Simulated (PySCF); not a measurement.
Isomers of C9H9N, mass 131.073 u with the commonest isotopes. The calculation used PySCF, PBE0-D3(BJ)/def2-SVP geometry optimisation, gas phase. One conformer each, none proved a minimum here; rigid rotors.

Question: Order these by rotational constant C, largest first.
A. 7-methylindole, `Cc1cccc2cc[nH]c12`
B. `[N:1]#[C:2][CH2:3][CH2:4][c:5]1[cH:6][cH:7][cH:8][cH:9][cH:10]1` with C2–C3–C4–C5 65°, C3–C4–C5–C6 -88°
C. `[CH3:1][CH2:2][CH2:3][CH2:4][C:5]#[C:6][C:7]#[C:8][C:9]#[N:10]` with C1–C2–C3–C4 180°, C2–C3–C4–C5 180°
D. 5-methylindole, `c1cc2c(ccc(C)c2)[nH]1`

Answer: A (893.6 MHz), D (801.5 MHz), B (758.2 MHz), C (284.7 MHz).

Question: Order these by rotational constant A, smallest first.
A. 7-methylindole (`Cc1cccc2cc[nH]c12`)
B. 5-methylindole (`Cc1ccc2[nH]ccc2c1`)
C. `[CH3:1][CH2:2][CH2:3][CH2:4][C:5]#[C:6][C:7]#[C:8][C:9]#[N:10]` with C1–C2–C3–C4 180°, C2–C3–C4–C5 180°
D. `[CH3:1][CH2:2][C@@:3]12[CH:4]=[CH:5][C@@H:6]1[C:7]([C:8]#[N:9])=[CH:10]2` with C1–C2–C3–C4 -44°
E. `[N:1]#[C:2][CH2:3][CH2:4][c:5]1[cH:6][cH:7][cH:8][cH:9][cH:10]1` with C2–C3–C4–C5 65°, C3–C4–C5–C6 -88° (3-phenylpropionitrile)

Answer: A (2145 MHz), E (2570 MHz), D (3112 MHz), B (3468 MHz), C (7511 MHz).

Question: Order these by dipole moment, smallest first.
A. `[CH3:1][CH2:2][C@@:3]12[CH:4]=[CH:5][C@@H:6]1[C:7]([C:8]#[N:9])=[CH:10]2` with C1–C2–C3–C4 -44°
B. `[CH3:1][CH2:2][CH2:3][CH2:4][C:5]#[C:6][C:7]#[C:8][C:9]#[N:10]` with C1–C2–C3–C4 180°, C2–C3–C4–C5 180°
C. 7-methylindole, `Cc1cccc2cc[nH]c12`
D. 5-methylindole, `Cc1ccc2[nH]ccc2c1`
E. `[N:1]#[C:2][CH2:3][CH2:4][c:5]1[cH:6][cH:7][cH:8][cH:9][cH:10]1` with C2–C3–C4–C5 65°, C3–C4–C5–C6 -88° (3-phenylpropionitrile)

Answer: D (2.01 D), C (2.48 D), E (3.62 D), A (4.60 D), B (6.76 D).

```json
{"SMILES": "Cc1ccc2[nH]ccc2c1", "point group": "–", "Ia (u·Å²)": "145.74", "Ib (u·Å²)": "488.01", "Ic (u·Å²)": "630.56", "κ": "-0.82", "μa (D)": "1.54", "μb (D)": "1.28", "μc (D)": "0.05"}
{"SMILES": "CC[C@@]12C=C[C@@H]1C(C#N)=C2", "point group": "C1", "Ia (u·Å²)": "162.40", "Ib (u·Å²)": "586.38", "Ic (u·Å²)": "642.42", "κ": "-0.94", "μa (D)": "4.53", "μb (D)": "0.06", "μc (D)": "0.81"}
{"SMILES": "N#CCCc1ccccc1", "point group": "C1", "Ia (u·Å²)": "196.67", "Ib (u·Å²)": "556.67", "Ic (u·Å²)": "666.57", "κ": "-0.83", "μa (D)": "1.24", "μb (D)": "3.36", "μc (D)": "0.50"}
{"SMILES": "CCCCC#CC#CC#N", "point group": "Cs", "Ia (u·Å²)": "67.29", "Ib (u·Å²)": "1720.57", "Ic (u·Å²)": "1775.29", "κ": "-1.00", "μa (D)": "6.67", "μb (D)": "1.05", "μc (D)": "0.00"}
{"SMILES": "Cc1cccc2cc[nH]c12", "point group": "Cs", "Ia (u·Å²)": "235.66", "Ib (u·Å²)": "333.08", "Ic (u·Å²)": "565.56", "κ": "0.00", "μa (D)": "0.70", "μb (D)": "2.38", "μc (D)": "0.00"}
```

Cost: 5 timed runs behind this (PBE0-D3(BJ)/def2-SVP geometry optimisation; inputs of 19 atoms) needed 73 s to 2.4 min of wall time each (median 1.7 min), on one thread of various AMD EPYC, Arm Neoverse and Intel Xeon processors (where recorded). Some hosts were shared with other jobs.
